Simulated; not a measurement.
Results of a calculation; reference values are marked as such.
Removal energies from the copernicium ion Cn12+, [Rn] 5f14, by Delta-SCF beside the eigenvalue of the level emptied. Level of theory: scalar-relativistic Kohn-Sham, PBEsol, spin-polarised, spherical densities, finite nucleus; Fermi nuclear charge, rms radius of each element as measured or else 0.836 A^(1/3) + 0.57 fm (a radial shooting solver on a logarithmic mesh with Libxc functionals). Open shells are filled with parallel spins first.

| removed from | final configuration | Delta-SCF (eV) | -eigenvalue (eV) |
|---|---|---|---|
| 6p | [Hg] 5f14 6p5 | 252.03 | 242.33 |
| 5f | [Rn] 5f13 | 277.04 | 263.04 |
| 6s | [Xe] 4f14 5d10 5f14 6s1 6p6 | 334.45 | 323.14 |
| 5d | [Xe] 4f14 5d9 5f14 6s2 6p6 | 478.53 | 463.68 |

Run times: 5 timed runs behind this took 0.48 to 0.51 s of wall time each (median 0.49 s), on one thread (processor not recorded).
